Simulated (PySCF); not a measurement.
Isomers of C7H11BO, mass 122.090 u with the commonest isotopes. Level of theory: PySCF 2.14.0, PBE0-D3(BJ)/def2-SVP geometry optimisation, gas phase. One conformer each, none proved a minimum here; rigid rotors.

Task: Order these by rotational constant B, smallest first.
A. `[CH:1]#[C:2][C@@H:3]1[BH:4][CH2:5][CH2:6][C@@H:7]1[O:8][CH3:9]` with C6–C7–O8–C9 176°, C2–C3–B4–C5 -102°, C3–B4–C5–C6 9°, B4–C5–C6–C7 -28°, C5–C6–C7–O8 162°
B. `[CH:1]#[C:2][C@@H:3]1[BH:4][CH2:5][CH2:6][C@H:7]1[O:8][CH3:9]` with C6–C7–O8–C9 -77°, C2–C3–B4–C5 -146°, C3–B4–C5–C6 -11°, B4–C5–C6–C7 30°, C5–C6–C7–O8 -159°
C. `[CH3:1][CH2:2][CH2:3][BH:4][c:5]1[cH:6][cH:7][cH:8][o:9]1` with C1–C2–C3–B4 67°, C2–C3–B4–C5 -158°, C3–B4–C5–C6 -176°
D. `[CH:1]#[C:2][B:3]1[CH2:4][CH2:5][CH2:6][C@H:7]1[O:8][CH3:9]` with C6–C7–O8–C9 -68°, C2–B3–C4–C5 -172°, B3–C4–C5–C6 -30°, C4–C5–C6–C7 40°, C5–C6–C7–O8 -164°
E. `[CH:1]#[C:2][C@H:3]1[CH2:4][CH2:5][CH2:6][B:7]1[O:8][CH3:9]` with C6–B7–O8–C9 4°, C2–C3–C4–C5 79°, C3–C4–C5–C6 42°, C4–C5–C6–B7 -30°, C5–C6–B7–O8 -173°

Result: C (712.5 MHz), E (1360 MHz), D (1435 MHz), A (1527 MHz), B (1563 MHz).

Task: Order these by out-of-plane moment Σ m c² = (Ia + Ib − Ic)/2, largest first.
A. `[CH:1]#[C:2][C@H:3]1[CH2:4][CH2:5][CH2:6][B:7]1[O:8][CH3:9]` with C6–B7–O8–C9 4°, C2–C3–C4–C5 79°, C3–C4–C5–C6 42°, C4–C5–C6–B7 -30°, C5–C6–B7–O8 -173°
B. `[CH3:1][CH2:2][CH2:3][BH:4][c:5]1[cH:6][cH:7][cH:8][o:9]1` with C1–C2–C3–B4 67°, C2–C3–B4–C5 -158°, C3–B4–C5–C6 -176°
C. `[CH:1]#[C:2][B:3]1[CH2:4][CH2:5][CH2:6][C@H:7]1[O:8][CH3:9]` with C6–C7–O8–C9 -68°, C2–B3–C4–C5 -172°, B3–C4–C5–C6 -30°, C4–C5–C6–C7 40°, C5–C6–C7–O8 -164°
D. `[CH:1]#[C:2][C@@H:3]1[BH:4][CH2:5][CH2:6][C@@H:7]1[O:8][CH3:9]` with C6–C7–O8–C9 176°, C2–C3–B4–C5 -102°, C3–B4–C5–C6 9°, B4–C5–C6–C7 -28°, C5–C6–C7–O8 162°
E. `[CH:1]#[C:2][C@@H:3]1[BH:4][CH2:5][CH2:6][C@H:7]1[O:8][CH3:9]` with C6–C7–O8–C9 -77°, C2–C3–B4–C5 -146°, C3–B4–C5–C6 -11°, B4–C5–C6–C7 30°, C5–C6–C7–O8 -159°

Result: D (53.77 u·Å²), A (48.74 u·Å²), B (35.68 u·Å²), E (17.14 u·Å²), C (12.16 u·Å²).

Task: Order these by radius of gyration √(Σ m r²/M), largest first.
A. `[CH3:1][CH2:2][CH2:3][BH:4][c:5]1[cH:6][cH:7][cH:8][o:9]1` with C1–C2–C3–B4 67°, C2–C3–B4–C5 -158°, C3–B4–C5–C6 -176°
B. `[CH:1]#[C:2][C@@H:3]1[BH:4][CH2:5][CH2:6][C@@H:7]1[O:8][CH3:9]` with C6–C7–O8–C9 176°, C2–C3–B4–C5 -102°, C3–B4–C5–C6 9°, B4–C5–C6–C7 -28°, C5–C6–C7–O8 162°
C. `[CH:1]#[C:2][C@@H:3]1[BH:4][CH2:5][CH2:6][C@H:7]1[O:8][CH3:9]` with C6–C7–O8–C9 -77°, C2–C3–B4–C5 -146°, C3–B4–C5–C6 -11°, B4–C5–C6–C7 30°, C5–C6–C7–O8 -159°
D. `[CH:1]#[C:2][B:3]1[CH2:4][CH2:5][CH2:6][C@H:7]1[O:8][CH3:9]` with C6–C7–O8–C9 -68°, C2–B3–C4–C5 -172°, B3–C4–C5–C6 -30°, C4–C5–C6–C7 40°, C5–C6–C7–O8 -164°
E. `[CH:1]#[C:2][C@H:3]1[CH2:4][CH2:5][CH2:6][B:7]1[O:8][CH3:9]` with C6–B7–O8–C9 4°, C2–C3–C4–C5 79°, C3–C4–C5–C6 42°, C4–C5–C6–B7 -30°, C5–C6–B7–O8 -173°

Result: A (2.528 Å), D (2.246 Å), C (2.177 Å), E (2.147 Å), B (2.038 Å).

```csv
SMILES,point group,Ia (u·Å²),Ib (u·Å²),Ic (u·Å²),κ,μa (D),μb (D),μc (D)
CCCBc1ccco1,C1,106.44,709.26,744.33,-0.98,1.58,0.28,0.16
C#C[C@H]1CCCB1OC,C1,240.23,371.48,514.24,-0.33,1.82,1.21,0.49
C#C[C@@H]1BCC[C@@H]1OC,C1,230.09,330.88,453.44,-0.24,0.22,0.19,0.81
C#C[C@@H]1BCC[C@H]1OC,C1,272.33,323.31,561.37,0.39,1.65,0.90,0.88
C#CB1CCC[C@H]1OC,C1,276.10,352.06,603.84,0.20,0.50,0.56,0.61
```

Timing: 5 timed runs behind this (PBE0-D3(BJ)/def2-SVP geometry optimisation; inputs of 20 atoms) needed 1.9 to 4.8 min of wall time each (median 4.2 min), on one thread of Arm Neoverse N1 or Arm Neoverse V1. The hosts were shared with other jobs.
